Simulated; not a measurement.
Cd2+, 46 electrons, occupied as [Kr] 4d10 (the NIST ground configuration). All-electron calculation, Dirac Kohn-Sham, PBEsol, spin-unpolarised, spherical densities, point nucleus. Program: a radial shooting solver on a logarithmic mesh with Libxc functionals.

Unscreened Slater integrals over Kohn-Sham orbitals (cm^-1). Large and small components are both included. Empty in this configuration: 5s1/2.

F0(4d5/2,4d5/2): 158430
F2(4d5/2,4d5/2): 78467
F4(4d5/2,4d5/2): 51172
F0(4d5/2,4d3/2): 159480
F2(4d5/2,4d3/2): 78990
G2(4d5/2,4d3/2): 78943
G4(4d5/2,4d3/2): 51497
F0(4d5/2,4p3/2): 177140
F2(4d5/2,4p3/2): 87197
G1(4d5/2,4p3/2): 110020
G3(4d5/2,4p3/2): 67163
F0(4d5/2,4p1/2): 179270
G3(4d5/2,4p1/2): 66582
F0(4d5/2,5s1/2): 97495
G2(4d5/2,5s1/2): 16212
F0(4d3/2,4d3/2): 160540
F2(4d3/2,4d3/2): 79540
F0(4d3/2,4p3/2): 178580
F2(4d3/2,4p3/2): 88236
G1(4d3/2,4p3/2): 111590
G3(4d3/2,4p3/2): 68165
F0(4d3/2,4p1/2): 180770
G1(4d3/2,4p1/2): 110980
F0(4d3/2,5s1/2): 97698
G2(4d3/2,5s1/2): 15686
F0(4p3/2,4p3/2): 203600
F2(4p3/2,4p3/2): 106470
F0(4p3/2,4p1/2): 206850
G2(4p3/2,4p1/2): 107820
F0(4p3/2,5s1/2): 100840
G1(4p3/2,5s1/2): 6756.8
F0(4p1/2,4p1/2): 210310
F0(4p1/2,5s1/2): 101180
G1(4p1/2,5s1/2): 6381.8
F0(5s1/2,5s1/2): 80411

The run behind this took 0.19 s (wall time) on one thread (processor not recorded).
